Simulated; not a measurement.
The numbers below are computed, except where a source is named.
Rf, configuration [Rn] 5f14 6d2 7s2.

Level of theory: scalar-relativistic Kohn-Sham, LDA (Slater exchange, Perdew-Wang correlation), spin-unpolarised, spherical densities, finite nucleus; Fermi nuclear charge, rms radius 5.95 fm (estimated from 0.836 A^(1/3) + 0.57 fm) (a radial shooting solver on a logarithmic mesh with Libxc functionals).

Energy parts (hartree):
| part | energy |
|---|---|
| total | -38442.6694 |
| kinetic | 48060.2863 |
| electron-nucleus | -99959.7082 |
| Hartree | 14031.3480 |
| exchange-correlation | -574.5955 |

Orbitals (lengths in bohr, moments of r in powers of bohr):
[
 {"orbital": "1s", "occ.": "2", "eigenvalue (hartree)": "-5789.213", "<1/r>": "156.1"},
 {"orbital": "2s", "occ.": "2", "eigenvalue (hartree)": "-1137.680", "<1/r>": "36.89"},
 {"orbital": "2p", "occ.": "6", "eigenvalue (hartree)": "-896.9465", "<1/r>": "28.35"},
 {"orbital": "3s", "occ.": "2", "eigenvalue (hartree)": "-298.1187", "<1/r>": "13.39"},
 {"orbital": "3p", "occ.": "6", "eigenvalue (hartree)": "-233.0665", "<1/r>": "11.04"},
 {"orbital": "3d", "occ.": "10", "eigenvalue (hartree)": "-187.0371", "<1/r>": "10.07"},
 {"orbital": "4s", "occ.": "2", "eigenvalue (hartree)": "-81.20433", "<1/r>": "5.873"},
 {"orbital": "4p", "occ.": "6", "eigenvalue (hartree)": "-60.07084", "<1/r>": "4.961"},
 {"orbital": "4d", "occ.": "10", "eigenvalue (hartree)": "-42.53983", "<1/r>": "4.465"},
 {"orbital": "4f", "occ.": "14", "eigenvalue (hartree)": "-25.26234", "<1/r>": "4.123"},
 {"orbital": "5s", "occ.": "2", "eigenvalue (hartree)": "-19.24998", "<1/r>": "2.749"},
 {"orbital": "5p", "occ.": "6", "eigenvalue (hartree)": "-12.35924", "<1/r>": "2.306"},
 {"orbital": "5d", "occ.": "10", "eigenvalue (hartree)": "-6.22468", "<1/r>": "1.945"},
 {"orbital": "5f", "occ.": "14", "eigenvalue (hartree)": "-0.64562", "<1/r>": "1.406"},
 {"orbital": "6s", "occ.": "2", "eigenvalue (hartree)": "-2.84409", "<1/r>": "1.173"},
 {"orbital": "6p", "occ.": "6", "eigenvalue (hartree)": "-1.23566", "<1/r>": "0.8882"},
 {"orbital": "6d", "occ.": "2", "eigenvalue (hartree)": "-0.08597", "<1/r>": "0.4710"},
 {"orbital": "7s", "occ.": "2", "eigenvalue (hartree)": "-0.22095", "<1/r>": "0.3842"}
]

The highest occupied level is 6d at -2.339 eV. The density falls to 0.001 e/bohr^3 at r = 4.97 bohr. The electron density at the nucleus is 1.941e+07 e/bohr^3 (large components only).

Run time: the calculation behind this took 1.4 s (wall time) on one thread (processor not recorded).
